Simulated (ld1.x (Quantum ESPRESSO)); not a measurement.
The numbers below are computed, except where a source is named.
## Pseudopotentials across the periodic table

Generated with ld1.x 7.5 (TM, RRKJ, ultrasoft, PAW), atompaw 4.2 or ONCVPSP 4.0.1. The cutoff is in Ry: for ld1.x and atompaw files where the sum of valence levels is converged to 10 mRy in a Bessel basis, for ONCV files where the hardest occupied wave has 1 mHa per electron of residual kinetic energy. The error is the largest all-electron minus pseudo excitation energy over each file’s own four to seven test configurations (ionisations up to +4, promotions, holes and added fractions of an electron), all of which were solved. The labels leave out finer settings (local radius, basis sizes, second energies), which also bear on the numbers. Spin-polarised tests are not counted. The rows are a selection from randomly drawn settings: files with unsolved tests, undetermined cutoffs or missed reference levels are left out.

A true bound ghost makes a file unfit for plane-wave use even where its test errors are small: the radial tests pick states by their node count and pass the ghost by.

```csv
element,potential,cutoff (Ry),largest error (meV),bound ghosts
Be,"RRKJ, LDA (PZ), non-relativistic, rc 1.70/2.65/3.66 (spd), local p, core correction no, reference 2s2 2p0",15,+19,none
Cu,"RRKJ, PBE, scalar-relativistic, rc 1.55/2.25/1.40 (spd), local s, core correction no, reference 3d10 4s0.5 4p0",100,-2521,none
Pd,"TM semilocal, PBE, scalar-relativistic, rc 1.90/1.00/2.10 (spd), local s, core correction yes, reference 4p6 4d10 5s0 5p0",140,-220,none
Te,"TM, PBE, scalar-relativistic, rc 1.50/2.15/1.55 (spd), local s, core correction no, reference 4d10 5s2 5p2.5",90,+10,none
Pb,"TM, PBEsol, fully relativistic, rc 2.15/2.70/1.75 (spd), local s, core correction yes, reference 5d10 6s2 6p2",55,-92,none
Bi,"TM, PBEsol, scalar-relativistic, rc 1.75/2.05/1.65 (spd), local smoothed, core correction yes, reference 5d10 6s2 6p3",60,-55,none
At,"TM semilocal, PBEsol, scalar-relativistic, rc 1.85/1.65/1.80 (spd), local s, core correction yes, reference 5d10 6s1.75 6p5.25",70,+25,none
```

**Question.** Fill in the row for Pa: TM, revPBE, scalar-relativistic, rc 3.30/2.85/3.10/2.00 (spdf), local smoothed, core correction yes, reference 5f2 6p6 6d1 7s0.5 7p0.

**Answer.** cutoff 70 Ry, largest error -211 meV, bound ghosts: s.

Cost: 8 timed runs behind this needed 0.71 to 3.1 s of wall time each (median 1.9 s), on one thread (processor not recorded).
